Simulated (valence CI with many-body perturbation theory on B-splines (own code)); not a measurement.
# Energy levels of Mc XI

Calculated by relativistic CI+MBPT: five valence electrons over a frozen Dirac-Fock core [Rn] 5f14, a basis of 7 s, 7 p, 8 d, 6 f, 4 g, 1 h functions for each j, with the one-electron correlation potential Σ1 (screened to all orders), the two-electron term Σ2, the three-electron term Σ3, Breit, model QED; selected single and double excitations, second order for the rest, scaled by the run's own slope (own B-spline code, finite nucleus).

No measured spectrum was set against this ion. As an estimate, terms of the open shell hold to 2 to 4 % of their energy, and close levels can change places. Core correlation moves these levels by up to 15000 cm⁻¹, and in measured spectra 5 to 20 % of such shifts remained as error; rates that hang on mixing are uncertain with them. Among the levels kept, up to 780 cm⁻¹ of a level comes from second order outside the variational space, and about a tenth of that is noise between levels of different J, which matters for small intervals. Only levels of the ground parity were solved; by the run's estimate the other parity begins above the list, which can be wrong where configurations are misplaced. The start configuration was taken from a lighter ion of the sequence.

Levels 1 to 45 of 50, with energies above the lowest level, (6d3/2^4 6d5/2) J=5/2. "Leading %" is the weight of the configuration and term that name the level; weights of strongly mixed levels are sums over their largest components and can fall short. In the jj column 3d3/2^4 stands for four electrons in 3d with j = 3/2. Lifetimes count E1, E2, E3, M1 and M2 decay at the calculated energies, and are blank where another channel may lead or the interval is too uncertain; long ones can be off by a factor of two.

| No. | Configuration | Term | J | E (eV) | Leading % | Second component | Lifetime | Leading jj |
| --- | --- | --- | --- | --- | --- | --- | --- | --- |
| 1 | 6d⁵ | ⁴P | 5/2 | 0.000 | 27 | 21 % 6d⁵ ²D |  | 6d3/2^4 6d5/2 (92 %) |
| 2 | 6d⁵ | ⁶S | 5/2 | 4.608 | 38 | 22 % 6d⁵ ²F | 525 μs | 6d3/2^3 6d5/2^2 (87 %) |
| 3 | 6d⁵ | ⁴G | 7/2 | 6.233 | 34 | 22 % 6d⁵ ⁴D | 918 μs | 6d3/2^3 6d5/2^2 (98 %) |
| 4 | 6d⁵ | ⁴D | 3/2 | 6.373 | 41 | 29 % 6d⁵ ⁴P | 391 μs | 6d3/2^3 6d5/2^2 (96 %) |
| 5 | 6d⁵ | ²H | 11/2 | 6.694 | 40 | 36 % 6d⁵ ⁴G |  | 6d3/2^3 6d5/2^2 (97 %) |
| 6 | 6d⁵ | ⁴G | 9/2 | 7.132 | 32 | 28 % 6d⁵ ²G | 114 ms | 6d3/2^3 6d5/2^2 (94 %) |
| 7 | 6d⁵ | ⁴D | 5/2 | 7.349 | 31 | 28 % 6d⁵ ²D | 5.80 ms | 6d3/2^3 6d5/2^2 (90 %) |
| 8 | 6d⁵ | ⁴P | 1/2 | 7.562 | 43 | 26 % 6d⁵ ²S | 43.2 ms | 6d3/2^3 6d5/2^2 (85 %) |
| 9 | 6d⁵ | ²F | 7/2 | 8.128 | 39 | 32 % 6d⁵ ²G | 17.7 ms | 6d3/2^3 6d5/2^2 (95 %) |
| 10 | 6d⁵ | ²D | 3/2 | 9.854 | 57 | 22 % 6d⁵ ⁴F | 2.24 ms | 6d3/2^3 6d5/2^2 (82 %) |
| 11 | 6d⁵ | ²D | 5/2 | 10.827 | 29 | 29 % 6d⁵ ⁶S | 205 μs | 6d3/2^2 6d5/2^3 (86 %) |
| 12 | 6d⁵ | ⁴D | 7/2 | 11.848 | 52 | 38 % 6d⁵ ⁴G | 396 μs | 6d3/2^2 6d5/2^3 (97 %) |
| 13 | 6d⁵ | ²I | 11/2 | 12.216 | 51 | 47 % 6d⁵ ⁴G | 570 μs | 6d3/2^2 6d5/2^3 (97 %) |
| 14 | 6d⁵ | ⁴G | 9/2 | 12.320 | 57 | 36 % 6d⁵ ²G | 587 μs | 6d3/2^2 6d5/2^3 (94 %) |
| 15 | 6d⁵ | ⁴D | 1/2 | 12.462 | 74 | 15 % 6d⁵ ²S | 324 μs | 6d3/2^2 6d5/2^3 (94 %) |
| 16 | 6d⁵ | ⁴P | 3/2 | 12.908 | 51 | 34 % 6d⁵ ⁴F | 201 μs | 6d3/2^2 6d5/2^3 (95 %) |
| 17 | 6d⁵ | ²F | 5/2 | 13.001 | 42 | 28 % 6d⁵ ⁴D | 387 μs | 6d3/2^2 6d5/2^3 (94 %) |
| 18 | 6d⁵ | ²I | 13/2 | 13.074 | 99 |  | 2.63 ms | 6d3/2^2 6d5/2^3 (99 %) |
| 19 | 6d⁵ | ²H | 9/2 | 14.027 | 51 | 47 % 6d⁵ ⁴F | 279 μs | 6d3/2^2 6d5/2^3 (98 %) |
| 20 | 6d⁵ | ²G | 7/2 | 14.033 | 57 | 36 % 6d⁵ ²F | 1.05 ms | 6d3/2^2 6d5/2^3 (96 %) |
| 21 | 6d⁵ | ⁴F | 5/2 | 14.238 | 64 | 23 % 6d⁵ ²D | 291 μs | 6d3/2^2 6d5/2^3 (96 %) |
| 22 | 6d⁵ | ²D | 3/2 | 14.499 | 86 | 7 % 6d⁵ ⁴D | 651 μs | 6d3/2^2 6d5/2^3 (82 %) |
| 23 | 6d⁵ | ⁴P | 1/2 | 14.978 | 41 | 32 % 6d⁵ ²P | 306 μs | 6d3/2^2 6d5/2^3 (77 %) |
| 24 | 6d⁵ | ²G | 7/2 | 15.166 | 44 | 33 % 6d⁵ ²F | 511 μs | 6d3/2^2 6d5/2^3 (92 %) |
| 25 | 6d⁴7s | ⁴P | 1/2 | 15.422 | 44 | 29 % 6d⁴7s ⁶D | 170 μs | 6d3/2^4 7s (83 %) |
| 26 | 6d⁵ | ²G | 9/2 | 16.275 | 75 | 12 % 6d⁵ ²H | 827 μs | 6d3/2^2 6d5/2^3 (94 %) |
| 27 | 6d⁵ | ²P | 3/2 | 17.824 | 69 | 25 % 6d⁵ ²D | 624 μs | 6d3/2^2 6d5/2^3 (92 %) |
| 28 | 6d⁵ | ²D | 5/2 | 17.942 | 35 | 22 % 6d⁵ ⁴P | 177 μs | 6d3/2 6d5/2^4 (51 %) |
| 29 | 6d⁵ | ²D | 5/2 | 18.576 | 38 | 31 % 6d⁵ ²F | 173 μs | 6d3/2 6d5/2^4 (49 %) |
| 30 | 6d⁵ | ²F | 7/2 | 19.343 | 30 | 27 % 6d⁵ ⁴F | 172 μs | 6d3/2 6d5/2^4 (96 %) |
| 31 | 6d⁵ | ²D | 3/2 | 19.538 | 27 | 26 % 6d⁵ ⁴D | 142 μs | 6d3/2 6d5/2^4 (85 %) |
| 32 | 6d⁵ | ²H | 11/2 | 19.865 | 56 | 26 % 6d⁵ ²I | 208 μs | 6d3/2 6d5/2^4 (97 %) |
| 33 | 6d⁴7s | ⁶D | 3/2 | 19.904 | 56 | 26 % 6d⁴7s ⁴P | 140 μs | 6d3/2^3 6d5/2 7s (84 %) |
| 34 | 6d⁵ | ²G | 9/2 | 20.506 | 55 | 18 % 6d⁵ ²H | 246 μs | 6d3/2 6d5/2^4 (93 %) |
| 35 | 6d⁵ | ²D | 5/2 | 21.037 | 64 | 20 % 6d⁵ ²F | 215 μs | 6d3/2 6d5/2^4 (84 %) |
| 36 | 6d⁵ | ²G | 7/2 | 21.271 | 53 | 30 % 6d⁵ ²F | 248 μs | 6d3/2 6d5/2^4 (91 %) |
| 37 | 6d⁴7s | ⁶D | 5/2 | 21.651 | 51 | 14 % 6d⁴7s ⁴D | 126 μs | 6d3/2^3 6d5/2 7s (79 %) |
| 38 | 6d⁴7s | ²P | 1/2 | 21.839 | 33 | 27 % 6d⁴7s ⁴D | 43.4 μs | 6d3/2^3 6d5/2 7s (75 %) |
| 39 | 6d⁴7s | ⁶D | 7/2 | 22.151 | 25 | 24 % 6d⁴7s ⁴F | 124 μs | 6d3/2^3 6d5/2 7s (86 %) |
| 40 | 6d⁴7s | ⁴F | 9/2 | 22.161 | 33 | 17 % 6d⁴7s ²G | 74.0 μs | 6d3/2^3 6d5/2 7s (90 %) |
| 41 | 6d⁵ | ²P | 1/2 | 22.270 | 51 | 25 % 6d⁵ ²S | 138 μs | 6d3/2 6d5/2^4 (70 %) |
| 42 | 6d⁴7s | ⁴H | 7/2 | 23.302 | 26 | 16 % 6d⁴7s ²G | 61.5 μs | 6d3/2^3 6d5/2 7s (88 %) |
| 43 | 6d⁴7s | ⁴D | 3/2 | 23.527 | 34 | 25 % 6d⁴7s ⁴F | 55.5 μs | 6d3/2^3 6d5/2 7s (89 %) |
| 44 | 6d⁴7s | ⁴G | 5/2 | 23.965 | 31 | 26 % 6d⁴7s ²F | 57.5 μs | 6d3/2^3 6d5/2 7s (89 %) |
| 45 | 6d⁵ | ²D | 3/2 | 24.273 | 72 | 15 % 6d⁵ ²P | 153 μs | 6d3/2 6d5/2^4 (90 %) |

Where two levels of one J and parity lie close, their mixing, g and order are uncertain.

The ionisation energy to 6d⁴ ³P0 of the next ion comes out as 157.99 eV. All 50 levels together are meant to be complete up to 27.753 eV.

Timing: the run behind this took 11 min on one thread of Intel Xeon at 2.3 GHz. The host was shared, so the time is rough.
